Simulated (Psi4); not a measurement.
C₇H₁₅, charge +1, singlet, at a GFN2-xTB geometry (a state made from the parent by changing its charge); SVWN/STO-3G (Psi4).

Psi4 was given this input:
```
memory 2 GB

molecule {
1 1
  C     3.47420869    0.40358862    0.07367201
  C     2.17633791   -0.20739114   -0.43100347
  C     1.07334867   -0.14286950    0.64513119
  C    -0.13220600   -0.86827314    0.37715738
  C    -1.44995206   -0.41770397    0.69334418
  C    -1.88156466    0.23607178   -0.68777411
  C    -3.30521942    0.74619707   -0.54135702
  H     3.88569970   -0.16906613    0.90077847
  H     3.32303395    1.42920165    0.40054664
  H     4.20822244    0.41230443   -0.72717298
  H     1.82786689    0.34838106   -1.30343888
  H     2.34437479   -1.24154110   -0.73347462
  H     1.48960521   -0.69135985    1.51276595
  H     0.89402059    0.87864220    0.99326117
  H    -0.03867985   -1.78912068   -0.19379634
  H    -1.49056726    0.35293871    1.46150057
  H    -2.15876064   -1.22043694    0.89088755
  H    -1.20832081    1.05954441   -0.92267659
  H    -1.82975311   -0.50715884   -1.48241198
  H    -3.38450738    1.49121788    0.24528080
  H    -3.59138228    1.21064241   -1.48376030
  H    -4.00057116   -0.06190781   -0.33331064
}

set basis sto-3g
set damping_percentage 50

energy('svwn')
print_variables()
```

Question: Predict the main parts of the log of this Psi4 run.

Answer: 
```
   => Loading Basis Set <=

    Name: STO-3G
    Role: ORBITAL
    Keyword: BASIS

         ---------------------------------------------------------
                                   SCF
               by Justin Turney, Rob Parrish, Andy Simmonett
                          and Daniel G. A. Smith
                              RKS Reference
         ---------------------------------------------------------

  ==> Geometry <==

    Molecular point group: c1
    Full point group: C1

    Geometry (in Angstrom), charge = 1, multiplicity = 1:

       Center              X                  Y                   Z               Mass
    ------------   -----------------  -----------------  -----------------  -----------------
         C            3.476914233811     0.418626614624     0.065913973929    12.000000000000
         C            2.179043453811    -0.192353145376    -0.438761506071    12.000000000000
         C            1.076054213811    -0.127831505376     0.637373153929    12.000000000000
         C           -0.129500456189    -0.853235145376     0.369399343929    12.000000000000
         C           -1.447246516189    -0.402665975376     0.685586143929    12.000000000000
         C           -1.878859116189     0.251109774624    -0.695532146071    12.000000000000
         C           -3.302513876189     0.761235064624    -0.549115056071    12.000000000000
         H            3.888405243811    -0.154028135376     0.893020433929     1.007825032230
         H            3.325739493811     1.444239644624     0.392788603929     1.007825032230
         H            4.210927983811     0.427342424624    -0.734931016071     1.007825032230
         H            1.830572433811     0.363419054624    -1.311196916071     1.007825032230
         H            2.347080333811    -1.226503105376    -0.741232656071     1.007825032230
         H            1.492310753811    -0.676321855376     1.505007913929     1.007825032230
         H            0.896726133811     0.893680194624     0.985503133929     1.007825032230
         H           -0.035974306189    -1.774082685376    -0.201554376071     1.007825032230
         H           -1.487861716189     0.367976704624     1.453742533929     1.007825032230
         H           -2.156055096189    -1.205398945376     0.883129513929     1.007825032230
         H           -1.205615266189     1.074582404624    -0.930434626071     1.007825032230
         H           -1.827047566189    -0.492120845376    -1.490170016071     1.007825032230
         H           -3.381801836189     1.506255874624     0.237522763929     1.007825032230
         H           -3.588676736189     1.225680404624    -1.491518336071     1.007825032230
         H           -3.997865616189    -0.046869815376    -0.341068676071     1.007825032230

  Running in c1 symmetry.

  Rotational constants: A =      0.23127  B =      0.03074  C =      0.02924 [cm^-1]
  Rotational constants: A =   6933.36457  B =    921.42318  C =    876.63289 [MHz]
  Nuclear repulsion =  305.821479516958789

  Charge       = 1
  Multiplicity = 1
  Electrons    = 56
  Nalpha       = 28
  Nbeta        = 28

  ==> Algorithm <==

  SCF Algorithm Type is DF.
  DIIS enabled.
  MOM disabled.
  Fractional occupation disabled.
  Guess Type is SAD.
  Energy threshold   = 1.00e-06
  Density threshold  = 1.00e-06
  Integral threshold = 1.00e-12

  ==> Primary Basis <==

  Basis Set: STO-3G
    Blend: STO-3G
    Number of shells: 36
    Number of basis functions: 50
    Number of Cartesian functions: 50
    Spherical Harmonics?: true
    Max angular momentum: 1

  ==> DFT Potential <==

   => LibXC <=

    Version 7.1.2
    S. Lehtola, C. Steigemann, M. J. T. Oliveira, and M. A. L. Marques,  SoftwareX 7, 1–5 (2018) (10.1016/j.softx.2017.11.002)

   => Composite Functional: SVWN <=

    Slater exchange
    Vosko, Wilk & Nusair (VWN5_RPA)
    P. A. M. Dirac,  Math. Proc. Cambridge Philos. Soc. 26, 376 (1930) (10.1017/S0305004100016108)
    F. Bloch,  Z. Phys. 57, 545 (1929) (10.1007/BF01340281)
    S. H. Vosko, L. Wilk, and M. Nusair,  Can. J. Phys. 58, 1200 (1980) (10.1139/p80-159)

    Deriv               =              1
    GGA                 =          FALSE
    Meta                =          FALSE

    Exchange Hybrid     =          FALSE
    MP2 Hybrid          =          FALSE

   => Exchange Functionals <=

    1.0000         XC_LDA_X

   => Correlation Functionals <=

    1.0000   XC_LDA_C_VWN_RPA

   => LibXC Density Thresholds  <==

    XC_LDA_C_VWN_RPA:  1.00E-15
    XC_LDA_X:  1.00E-15

   => Molecular Quadrature <=

    Radial Scheme          =       TREUTLER
    Pruning Scheme         =           NONE
    Nuclear Scheme         =       TREUTLER

    Blocking Scheme        =         OCTREE
    BS radius alpha        =              1
    Pruning alpha          =              1
    Radial Points          =             75
    Spherical Points       =            302
    Total Points           =         461397
    Total Blocks           =           3391
    Max Points             =            256
    Max Functions          =             47
    Weights Tolerance      =       1.00E-15

   => Loading Basis Set <=

    Name: (STO-3G AUX)
    Role: JKFIT
    Keyword: DF_BASIS_SCF

  ==> Integral Setup <==

  SCF_SUBTYPE=INCORE selected. In-core MEM_DF algorithm will be used.
  Using in-core AOs.

  ==> MemDFJK: Density-Fitted J/K Matrices <==

    J tasked:                   Yes
    K tasked:                    No
    wK tasked:                   No
    Algorithm:                 Core
    Schwarz Cutoff:           1E-12
    Mask sparsity (%):       2.3200
    Fitting Condition:        1E-10

   => Auxiliary Basis Set <=

  Basis Set: (STO-3G AUX)
    Blend: DEF2-UNIVERSAL-JKFIT
    Number of shells: 265
    Number of basis functions: 795
    Number of Cartesian functions: 923
    Spherical Harmonics?: true
    Max angular momentum: 4

  Minimum eigenvalue in the overlap matrix is 1.9269427992E-01.
  Reciprocal condition number of the overlap matrix is 7.3104314559E-02.
    Using symmetric orthogonalization.

  ==> Pre-Iterations <==

  SCF Guess: Superposition of Atomic Densities via on-the-fly atomic UHF (no occupation information).

   -------------------------
    Irrep   Nso     Nmo
   -------------------------
     A         50      50
   -------------------------
    Total      50      50
   -------------------------

  ==> Iterations <==

                           Total Energy        Delta E     RMS |[F,P]|

   @DF-RKS iter SAD:  -267.22906697966488   -2.67229e+02   0.00000e+00
   @DF-RKS iter   1:  -270.61299551624091   -3.38393e+00   5.51655e-03 ADIIS/DIIS
   @DF-RKS iter   2:  -269.93522768378375    6.77768e-01   1.75892e-02 ADIIS/DIIS/DAMP=50%
   @DF-RKS iter   3:  -271.90652512330269   -1.97130e+00   2.07375e-03 ADIIS/DIIS/DAMP=50%
   @DF-RKS iter   4:  -271.37151576146084    5.35009e-01   2.93094e-03 ADIIS/DIIS/DAMP=50%
   @DF-RKS iter   5:  -270.94663019007419    4.24886e-01   2.13414e-03 ADIIS/DIIS/DAMP=50%
   @DF-RKS iter   6:  -270.87795688323973    6.86733e-02   1.31523e-03 ADIIS/DIIS/DAMP=50%
   @DF-RKS iter   7:  -270.84269288381125    3.52640e-02   9.45106e-04 ADIIS/DIIS/DAMP=50%
   @DF-RKS iter   8:  -270.75177768982689    9.09152e-02   6.48980e-04 ADIIS/DIIS/DAMP=50%
   @DF-RKS iter   9:  -270.71438719714536    3.73905e-02   5.56228e-04 ADIIS/DIIS/DAMP=50%
   @DF-RKS iter  10:  -270.70978510430962    4.60209e-03   3.47921e-04 ADIIS/DIIS/DAMP=50%
   @DF-RKS iter  11:  -270.69447693882978    1.53082e-02   2.43069e-04 ADIIS/DIIS/DAMP=50%
   @DF-RKS iter  12:  -270.68848921923654    5.98772e-03   1.22981e-04 ADIIS/DIIS/DAMP=50%
   @DF-RKS iter  13:  -270.67980785307833    8.68137e-03   1.13728e-04 ADIIS/DIIS/DAMP=50%
   @DF-RKS iter  14:  -270.67854560083947    1.26225e-03   6.70868e-05 DIIS/DAMP=50%
   @DF-RKS iter  15:  -270.67945382486454   -9.08224e-04   2.55931e-05 DIIS/DAMP=50%
   @DF-RKS iter  16:  -270.67397089124159    5.48293e-03   4.12309e-06 DIIS/DAMP=50%
   @DF-RKS iter  17:  -270.67249246196837    1.47843e-03   1.96266e-05 DIIS/DAMP=50%
   @DF-RKS iter  18:  -270.67343492832367   -9.42466e-04   1.71294e-06 DIIS/DAMP=50%
   @DF-RKS iter  19:  -270.67305231539871    3.82613e-04   1.75435e-06 DIIS/DAMP=50%
   @DF-RKS iter  20:  -270.67286174464084    1.90571e-04   1.48038e-06 DIIS/DAMP=50%
   @DF-RKS iter  21:  -270.67279637887589    6.53658e-05   7.37982e-07 DIIS/DAMP=50%
   @DF-RKS iter  22:  -270.67280305900147   -6.68013e-06   4.29509e-07 DIIS/DAMP=50%
   @DF-RKS iter  23:  -270.67274185771794    6.12013e-05   4.35780e-07 DIIS/DAMP=50%
   @DF-RKS iter  24:  -270.67274829321150   -6.43549e-06   2.66876e-07 DIIS/DAMP=50%
   @DF-RKS iter  25:  -270.67275021362315   -1.92041e-06   2.14469e-07 DIIS/DAMP=50%
   @DF-RKS iter  26:  -270.67274777759496    2.43603e-06   2.10763e-07 DIIS/DAMP=50%
   @DF-RKS iter  27:  -270.67275019247984   -2.41488e-06   1.99485e-07 DIIS/DAMP=50%
   @DF-RKS iter  28:  -270.67274983745784    3.55022e-07   1.88050e-07 DIIS/DAMP=50%
  Energy and wave function converged.

  ==> Post-Iterations <==

   Electrons on quadrature grid:
      Ntotal   =   56.0000006868 ; deviation = 6.868e-07

    Orbital Energies [Eh]
    ---------------------

    Doubly Occupied:

[...]
      28A     -0.431150

    Virtual:

[...]
      50A      0.325586

    Final Occupation by Irrep:
              A
    DOCC [    28 ]
    NA   [    28 ]
    NB   [    28 ]

  @DF-RKS Final Energy:  -270.67274983745784

   => Energetics <=

    Nuclear Repulsion Energy =            305.8214795169587887
    One-Electron Energy =                -960.6059484201475698
    Two-Electron Energy =                 425.7481925241232830
    DFT Exchange-Correlation Energy =     -41.6364734583923450
    Empirical Dispersion Energy =           0.0000000000000000
    VV10 Nonlocal Energy =                  0.0000000000000000
    Total Energy =                       -270.6727498374578431

Computation Completed

Properties will be evaluated at   0.000000,   0.000000,   0.000000 [a0]

Properties computed using the SCF density matrix

 Multipole Moments:

 ------------------------------------------------------------------------------------
     Multipole            Electronic (a.u.)      Nuclear  (a.u.)        Total (a.u.)
 ------------------------------------------------------------------------------------

 L = 1.  Multiply by 2.5417464519 to convert [e a0] to [Debye]
 Dipole X            :         -0.7733312            0.2914257           -0.4819054
 Dipole Y            :         -2.1997308            1.6198079           -0.5799230
 Dipole Z            :          1.1853772           -0.8356525            0.3497247
 Magnitude           :                                                    0.8311744

 ------------------------------------------------------------------------------------

  Variable Map:
  ----------------------------------------------------------------------------
[...]
  Array Variable Map:
  ----------------------------------------------------------------------------
[...]
[...]
```
